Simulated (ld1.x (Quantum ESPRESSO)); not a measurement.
uranium: TM pseudisation with PBE, fully relativistic reference atom.

ld1.x (Quantum ESPRESSO) 7.5 was run on this input:

```
&input
   title='U', zed=92., rel=2, dft='PBE', iswitch=3,
   config='[Rn] 5f3 6d1 7s0 7p0', rel_dist='average',
   nld=7, rlderiv=3.80, eminld=-6.0, emaxld=5.0, deld=0.02
 /
 &inputp
   pseudotype=2, tm=.true., lloc=0,
   nlcc=.true.,
   file_pseudopw='U.UPF', file_wfcaegen='ae.wfc', file_wfcncgen='nc.wfc', file_beta='beta', file_chi='chi'
 /
4
6P  2  1   6.00   0.00  1.80  1.80  0.0
6D  3  2   1.00   0.00  3.50  3.50  0.0
5F  4  3   3.00   0.00  1.70  1.70  0.0
6S  1  0   2.00   0.00  2.30  2.30  0.0
 &test
   configts(1)='5f3 6s2 6p6 6d1 7s0 7p0'
 /
```

Command:

```bash
ld1.x < U.in > U.out
```

Output (shortened: banner, matrices, multipoles, cross overlaps and the repeated all-electron block are left out):

```
Program LD1 v.7.5
     --------------------------- All-electron run ----------------------------

     U
     dirac relativistic calculation

     atomic number is 92.00
     dft =PBE   lsd =0 sic =0 latt =0  beta=0.20 tr2=1.0E-14
     Exchange-correlation= PBE
                           (   1   4   3   4   0   0   0)
     mesh =1291 r(mesh) =  99.80432 a.u. xmin = -7.00 dx = 0.01250
     1 Ry =  13.60569312 eV, c = 137.03599908

     n l j   nl                  e(Ry)          e(Ha)          e(eV)
     Spin orbit split results
     1 0 0.5 1S 1( 2.00)     -8514.7028     -4257.3514   -115848.4331
     2 0 0.5 2S 1( 2.00)     -1590.8894      -795.4447    -21645.1529
     2 1 0.5 2P 1( 2.00)     -1533.6226      -766.8113    -20865.9984
     2 1 1.5 2P 1( 4.00)     -1252.1333      -626.0666    -17036.1409
     3 0 0.5 3S 1( 2.00)      -402.2677      -201.1339     -5473.1310
     3 1 0.5 3P 1( 2.00)      -376.3394      -188.1697     -5120.3580
     3 1 1.5 3P 1( 4.00)      -311.4778      -155.7389     -4237.8708
     4 0 0.5 4S 1( 2.00)      -103.2026       -51.6013     -1404.1423
     4 1 0.5 4P 1( 2.00)       -91.5391       -45.7696     -1245.4532
     4 1 1.5 4P 1( 4.00)       -74.6307       -37.3154     -1015.4026
     3 2 1.5 3D 1( 4.00)      -270.6115      -135.3058     -3681.8576
     3 2 2.5 3D 1( 6.00)      -257.4612      -128.7306     -3502.9384
     5 0 0.5 5S 1( 2.00)       -23.6539       -11.8269      -321.8276
     5 1 0.5 5P 1( 2.00)       -19.1365        -9.5683      -260.3654
     5 1 1.5 5P 1( 4.00)       -15.1415        -7.5708      -206.0109
     4 2 1.5 4D 1( 4.00)       -56.1124       -28.0562      -763.4479
     4 2 2.5 4D 1( 6.00)       -53.0049       -26.5024      -721.1684
     6 0 0.5 6S 1( 2.00)        -4.4586        -2.2293       -60.6625
     5 2 1.5 5D 1( 4.00)        -8.5483        -4.2742      -116.3057
     5 2 2.5 5D 1( 6.00)        -7.9563        -3.9781      -108.2509
     4 3 2.5 4F 1( 6.00)       -28.6751       -14.3375      -390.1441
     4 3 3.5 4F 1( 8.00)       -27.8657       -13.9328      -379.1315
     6 1 0.5 6P 1( 2.00)        -3.1563        -1.5782       -42.9438
     6 1 1.5 6P 1( 4.00)        -2.4998        -1.2499       -34.0113
     5 3 2.5 5F 1( 1.29)        -1.2243        -0.6122       -16.6578
     5 3 3.5 5F 1( 1.71)        -1.1619        -0.5810       -15.8089
     6 2 1.5 6D 1( 0.40)        -1.0708        -0.5354       -14.5687
     6 2 2.5 6D 1( 0.60)        -1.0207        -0.5103       -13.8870
     7 0 0.5 7S 1( 0.00)        -1.0946        -0.5473       -14.8935
     7 1 0.5 7P 1( 0.00)        -0.8150        -0.4075       -11.0883
     7 1 1.5 7P 1( 0.00)        -0.7203        -0.3602        -9.8004
     Averaged results
     1 0     1S 1( 2.00)     -8514.7028     -4257.3514   -115848.4331
     2 0     2S 1( 2.00)     -1590.8894      -795.4447    -21645.1529
     2 1     2P 1( 6.00)     -1345.9630      -672.9815    -18312.7601
     3 0     3S 1( 2.00)      -402.2677      -201.1339     -5473.1310
     3 1     3P 1( 6.00)      -333.0983      -166.5491     -4532.0332
     4 0     4S 1( 2.00)      -103.2026       -51.6013     -1404.1423
     4 1     4P 1( 6.00)       -80.2669       -40.1334     -1092.0862
     3 2     3D 1(10.00)      -262.7214      -131.3607     -3574.5061
     5 0     5S 1( 2.00)       -23.6539       -11.8269      -321.8276
     5 1     5P 1( 6.00)       -16.4732        -8.2366      -224.1290
     4 2     4D 1(10.00)       -54.2479       -27.1239      -738.0802
     6 0     6S 1( 2.00)        -4.4586        -2.2293       -60.6625
     5 2     5D 1(10.00)        -8.1931        -4.0966      -111.4728
     4 3     4F 1(14.00)       -28.2125       -14.1063      -383.8512
     6 1     6P 1( 6.00)        -2.7186        -1.3593       -36.9888
     5 3     5F 1( 3.00)        -1.1887        -0.5943       -16.1727
     6 2     6D 1( 1.00)        -1.0407        -0.5204       -14.1597
     7 0     7S 1( 0.00)        -1.0946        -0.5473       -14.8935
     7 1     7P 1( 0.00)        -0.7519        -0.3759       -10.2297

     final scf error:  4.1E-15 reached in  34 iterations

     Etot =  -56164.384964 Ry,  -28082.192482 Ha, -764155.386269 eV

     Ekin =   68933.590574 Ry,   34466.795287 Ha,  937889.279216 eV
     Encl = -145000.602391 Ry,  -72500.301195 Ha,-1972833.698777 eV
     Eh   =   20859.359971 Ry,   10429.679985 Ha,  283806.050502 eV
     Exc  =    -956.733118 Ry,    -478.366559 Ha,  -13017.017210 eV

     normalization and overlap integrals

     s(1S/1S) =  1.000000  <r> =   0.0136  <r2> =    0.0003  r(max) =   0.0082
     s(2S/2S) =  1.000000  <r> =   0.0565  <r2> =    0.0039  r(max) =   0.0481
     s(2P/2P) =  1.000000  <r> =   0.0458  <r2> =    0.0027  r(max) =   0.0352
     s(2P/2P) =  1.000000  <r> =   0.0560  <r2> =    0.0038  r(max) =   0.0435
     s(3S/3S) =  1.000000  <r> =   0.1471  <r2> =    0.0249  r(max) =   0.1375
     s(3P/3P) =  1.000000  <r> =   0.1382  <r2> =    0.0224  r(max) =   0.1275
     s(3P/3P) =  1.000000  <r> =   0.1566  <r2> =    0.0285  r(max) =   0.1445
     s(4S/4S) =  1.000000  <r> =   0.3199  <r2> =    0.1157  r(max) =   0.3060
     s(4P/4P) =  1.000000  <r> =   0.3183  <r2> =    0.1155  r(max) =   0.3022
     s(4P/4P) =  1.000000  <r> =   0.3548  <r2> =    0.1430  r(max) =   0.3339
     s(3D/3D) =  1.000000  <r> =   0.1351  <r2> =    0.0214  r(max) =   0.1112
     s(3D/3D) =  1.000000  <r> =   0.1405  <r2> =    0.0230  r(max) =   0.1154
     s(5S/5S) =  1.000000  <r> =   0.6677  <r2> =    0.4984  r(max) =   0.6317
     s(5P/5P) =  1.000000  <r> =   0.6950  <r2> =    0.5424  r(max) =   0.6559
     s(5P/5P) =  1.000000  <r> =   0.7740  <r2> =    0.6724  r(max) =   0.7249
     s(4D/4D) =  1.000000  <r> =   0.3516  <r2> =    0.1425  r(max) =   0.3217
     s(4D/4D) =  1.000000  <r> =   0.3626  <r2> =    0.1513  r(max) =   0.3339
     s(6S/6S) =  1.000000  <r> =   1.4737  <r2> =    2.4246  r(max) =   1.3542
     s(5D/5D) =  1.000000  <r> =   0.8682  <r2> =    0.8562  r(max) =   0.7813
     s(5D/5D) =  1.000000  <r> =   0.8963  <r2> =    0.9127  r(max) =   0.8112
     s(4F/4F) =  1.000000  <r> =   0.3521  <r2> =    0.1453  r(max) =   0.2839
     s(4F/4F) =  1.000000  <r> =   0.3575  <r2> =    0.1496  r(max) =   0.2874
     s(6P/6P) =  1.000000  <r> =   1.6459  <r2> =    3.0408  r(max) =   1.4780
     s(6P/6P) =  1.000000  <r> =   1.8739  <r2> =    3.9423  r(max) =   1.6748
     s(5F/5F) =  1.000000  <r> =   1.4366  <r2> =    2.5414  r(max) =   1.0547
     s(5F/5F) =  1.000000  <r> =   1.4779  <r2> =    2.6987  r(max) =   1.0679
     s(6D/6D) =  1.000000  <r> =   2.6951  <r2> =    8.3178  r(max) =   2.2327
     s(6D/6D) =  1.000000  <r> =   2.8035  <r2> =    8.9945  r(max) =   2.3180
     s(7S/7S) =  1.000000  <r> =   3.5360  <r2> =   13.9112  r(max) =   3.2082
     s(7P/7P) =  1.000000  <r> =   4.1686  <r2> =   19.3420  r(max) =   3.7743
     s(7P/7P) =  1.000000  <r> =   4.6216  <r2> =   23.7287  r(max) =   4.2237

     ------------------------ End of All-electron run ------------------------

     --------------------- Generating NC pseudopotential ---------------------

      Generating local pot.: lloc=0, matching radius rcloc =   2.3000

      Computing core charge for nlcc:

       r > 1.14 : true rho core
       r < 1.14 : rho core = a sin(br)/r    a=  20.70  b=   2.36

      Integrated core pseudo-charge :  12.96

     Fully relativistic calculation: |psi|^2

     Wfc 6P LC norm =  0.99976792 SC norm =  0.00023208 missing  0.00000001

     Wfc 6P LC norm =  0.99982081 SC norm =  0.00017912 missing  0.00000007

     Wfc 6D LC norm =  0.99991620 SC norm =  0.00008373 missing  0.00000006

     Wfc 6D LC norm =  0.99992276 SC norm =  0.00007568 missing  0.00000157

     Wfc 5F LC norm =  0.99970012 SC norm =  0.00029988 missing  0.00000000

     Wfc 5F LC norm =  0.99971424 SC norm =  0.00028562 missing  0.00000014

      Wfc   6P  rcut= 1.783  Using Troullier-Martins method

      Wfc   6P  rcut= 1.783  Using Troullier-Martins method

      Wfc   6D  rcut= 3.502  Using Troullier-Martins method

      Wfc   6D  rcut= 3.502  Using Troullier-Martins method

      Wfc   5F  rcut= 1.696  Using Troullier-Martins method

      Wfc   5F  rcut= 1.696  Using Troullier-Martins method

     ------------------- End of pseudopotential generation -------------------

     Computing logarithmic derivative in   3.79802
     Computing logarithmic derivative in   3.79802
     Computing the partial wave expansion
       no projector for channel:   0
     R is outside the sphere for l=    1 j= 0.50
     R is outside the sphere for l=    1 j= 1.50
     R is outside the sphere for l=    2 j= 1.50
     R is outside the sphere for l=    2 j= 2.50
     R is outside the sphere for l=    3 j= 2.50
     R is outside the sphere for l=    3 j= 3.50

     ---------------------- Testing the pseudopotential ----------------------

     U
     dirac relativistic calculation

     atomic number is 92.00   valence charge is 14.00
     dft =PBE   lsd =0 sic =0 latt =0  beta=0.20 tr2=1.0E-14
     mesh =1291 r(mesh) =  99.80432 xmin = -7.00 dx = 0.01250

     n l  j  nl             e AE (Ry)       e PS (Ry)    De AE-PS (Ry)
     4 3 2.5 5F   1( 1.29)       -1.22433       -1.22430       -0.00003
     4 3 3.5 5F   1( 1.71)       -1.16193       -1.16194        0.00001
     1 0 0.5 6S   1( 2.00)       -4.45861       -4.45861       -0.00000
     2 1 0.5 6P   1( 2.00)       -3.15631       -3.15631        0.00000
     2 1 1.5 6P   1( 4.00)       -2.49979       -2.49981        0.00002
     3 2 1.5 6D   1( 0.40)       -1.07078       -1.07078       -0.00000
     3 2 2.5 6D   1( 0.60)       -1.02068       -1.02068        0.00000
     2 0 0.5 7S   1( 0.00)       -1.09465       -1.23598        0.14133  !
     3 1 0.5 7P   1( 0.00)       -0.81498       -0.80898       -0.00600  !
     3 1 1.5 7P   1( 0.00)       -0.72031       -0.73002        0.00971  !

     eps = 5.2E-15  iter = 14

     Etot =  -56164.384964 Ry,  -28082.192482 Ha, -764155.386269 eV
     Etotps =  -126.415400 Ry,     -63.207700 Ha,   -1719.969140 eV

     Ekin =      46.910503 Ry,      23.455251 Ha,     638.249905 eV
     Encl =    -191.199068 Ry,     -95.599534 Ha,   -2601.395840 eV
     Ehrt =      74.670789 Ry,      37.335394 Ha,    1015.947840 eV
     Ecxc =     -39.657842 Ry,     -19.828921 Ha,    -539.572425 eV
     (Ecc =     -24.251533 Ry,     -12.125767 Ha,    -329.958917 eV)
     Epseu=     -17.139782 Ry,      -8.569891 Ha,    -233.198621 eV

     ---------------------- End of pseudopotential test ----------------------
```

Generation and configuration tests took about 6.3 s on one core of a shared server CPU.
